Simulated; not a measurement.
Gas-phase electronic energies from the program, PBE0-D4/def2-TZVP geometries. CCSD(T)/CBS adds triple-zeta CCSD(T) − MP2 to the extrapolated MP2 energy (def2 sets, frozen cores). This one scheme is used for every species. DFT in def2-TZVPP. B3LYP here is the variant with VWN-RPA as its local correlation; programs differ in this. HSE06 is defined as in plane-wave codes. Each species was taken in one conformer, which may not be the lowest.

`NBCF` + H₂O → `NBO` + `CF`  (formal hydrolysis of a B–C bond)

```tsv
level	ΔE (kJ/mol)	difference from CCSD(T)/CBS
LDA (SPW92)	-104.3	1.3
PBE-D4	-103.3	2.3
revPBE-D4	-101.4	4.2
BLYP-D4	-108.3	-2.7
r2SCAN-D4	-110.1	-4.5
B97M-V	-112.7	-7.1
PBE0-D4	-106.1	-0.5
B3LYP-D4	-110.7	-5.1
r2SCANh-D4	-110.6	-5.0
r2SCAN0-D4	-111.3	-5.7
HSE06-D4	-106.3	-0.7
BHLYP-D4	-115.2	-9.6
CAM-B3LYP-D4	-112.7	-7.1
ωB97X-V	-108.7	-3.1
ωB97M-V	-108.2	-2.6
B2PLYP	-113.6	-8.0
PBE-QIDH	-110.7	-5.1
PBE	-105.5	0.1
r2SCAN	-110.7	-5.1
PBE0	-108.0	-2.4
B3LYP	-114.2	-8.6
r2SCANh	-111.2	-5.6
r2SCAN0	-112.0	-6.4
HSE06	-108.1	-2.5
BHLYP	-117.9	-12.3
CAM-B3LYP	-114.6	-9.0
LC-ωPBE	-108.6	-3.0
RPA@PBE/def2-TZVPP	-108.5	-2.9
HF/def2-SVP	-133.6	-28.0
CCSD/def2-SVP	-124.9	-19.3
CCSD(T)/def2-SVP	-124.3	-18.7
MP2/def2-TZVPP	-111.1	-5.5
SCS-MP2/def2-TZVPP	-113.5	-7.9
CCSD/def2-TZVPP	-110.8	-5.2
CCSD(T)/def2-TZVPP	-109.2	-3.6
HF/def2-QZVPP	-126.8	-21.2
MP2/def2-QZVPP	-109.1	-3.5
SCS-MP2/def2-QZVPP	-111.8	-6.2
HF/CBS(def2)	-126.8	-21.2
CCSD/CBS(def2)	-107.2	-1.6
CCSD(T)/CBS	-105.6	0
```

Largest T1 diagnostic among the species: 0.012.

The D4 term adds +3.5 kJ/mol with B3LYP and +1.9 kJ/mol with PBE0; it sums over pairs of atoms, weighted by their polarisabilities, and B3LYP, whose exchange is more repulsive, gets the larger term. From BLYP to BHLYP (50 % exact exchange), in def2-TZVPP and without D4, ΔE moves by −5.0 kJ/mol.

CCSD(T)/CBS has its own doubt, a few kJ/mol and more with outer-core shells, so smaller differences from it don't rank the levels.

Wall times of runs on species here (3 to 9 atoms): HSE06-D4/def2-TZVPP single point, 0.65 s; CAM-B3LYP-D4/def2-TZVPP single point (4 runs), 0.25 to 3 s each; wB97X-V/def2-TZVPP single point (4 runs), 0.5 to 7.5 s each; PBE0-D4/def2-TZVP vibrational analysis (4 runs), 0.8 s to 1.7 min each. They ran on 2 threads of Arm Neoverse V1 (where recorded). Some hosts were shared with other jobs. The program was a development build.
